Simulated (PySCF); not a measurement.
**17O chemical shifts**

Method: GIAO PBE0/pcSseg-1 shieldings, geometry from GFN2-xTB, in PySCF 2.14.0 with density-fitted response routines (one computed conformer, isolated molecule, non-relativistic Hamiltonian, rapidly exchanging positions averaged).

Shieldings were converted by a linear fit to measured shifts: 17O: δ = 266.70 − 0.911σ (rms 10.7 ppm, 155 shifts, 12.2 ppm with the 3 outliers that the fit left out vs liquid water, solution or neat liquid). Occasional misses reach two or three times the rms, and more in compound classes unlike the fitted ones.

(1) Give the 17O shifts of `O=CC(=O)[SiH2][C@@H]([SiH3])S[SiH3]`, `C/C=C\[P@H](=O)P(C)C`, `C=C(OC)OC=O`, `C=CO[SiH2][Si@H](Cl)CCl`, `CC(C)(C#N)CC(=O)C=O`, `N#CC[C@@H]1CC(=O)CCO1`.

(2) Match the shifts 491.5, 85.3, 22.7, -24.3 ppm to `C=C[P@@](C)(=O)P(C)C`, `C=Cc1sccc(=O)c1F`, `OCC(F)F`, `C=CO[Si@@H](Cl)[SiH2]CCl`.

## Answers

(1) 
```tsv
compound	environment	δ (ppm)
[O:1]=[CH:2][C:3](=[O:4])[SiH2:5][C@@H:6]([SiH3:7])[S:8][SiH3:9]	O4: carbonyl oxygen	738.5
[O:1]=[CH:2][C:3](=[O:4])[SiH2:5][C@@H:6]([SiH3:7])[S:8][SiH3:9]	O1: aldehyde oxygen	587.8
C/C=C\[P@H](=O)P(C)C	P=O oxygen	6.1
[CH2:1]=[C:2]([O:3][CH3:4])[O:5][CH:6]=[O:7]	O7: ester carbonyl oxygen	384.3
[CH2:1]=[C:2]([O:3][CH3:4])[O:5][CH:6]=[O:7]	O5: ester alkoxy oxygen	184.6
[CH2:1]=[C:2]([O:3][CH3:4])[O:5][CH:6]=[O:7]	O3: ether oxygen	48.9
C=CO[SiH2][Si@H](Cl)CCl	oxygen bonded to C, Si	36.4
[CH3:1][C:2]([CH3:3])([C:4]#[N:5])[CH2:6][C:7](=[O:8])[CH:9]=[O:10]	O10: aldehyde oxygen	610.0
[CH3:1][C:2]([CH3:3])([C:4]#[N:5])[CH2:6][C:7](=[O:8])[CH:9]=[O:10]	O8: ketone oxygen	580.3
[N:1]#[C:2][CH2:3][C@@H:4]1[CH2:5][C:6](=[O:7])[CH2:8][CH2:9][O:10]1	O7: ketone oxygen	582.6
[N:1]#[C:2][CH2:3][C@@H:4]1[CH2:5][C:6](=[O:7])[CH2:8][CH2:9][O:10]1	O10: ether oxygen	29.7
```

(2) 491.5: C=Cc1sccc(=O)c1F (carbonyl oxygen); 85.3: C=CO[Si@@H](Cl)[SiH2]CCl (oxygen bonded to C, Si); 22.7: C=C[P@@](C)(=O)P(C)C (P=O oxygen); -24.3: OCC(F)F (alcohol oxygen).

Run times: 10 timed runs behind this (PBE0/pcSseg-1 NMR shielding; inputs of 9 to 20 atoms) took 5.9 s to 2.1 min of wall time each (median 66 s), on one thread of various Arm Neoverse and Intel Xeon processors (where recorded). Some hosts were shared with other jobs, which can slow a run.
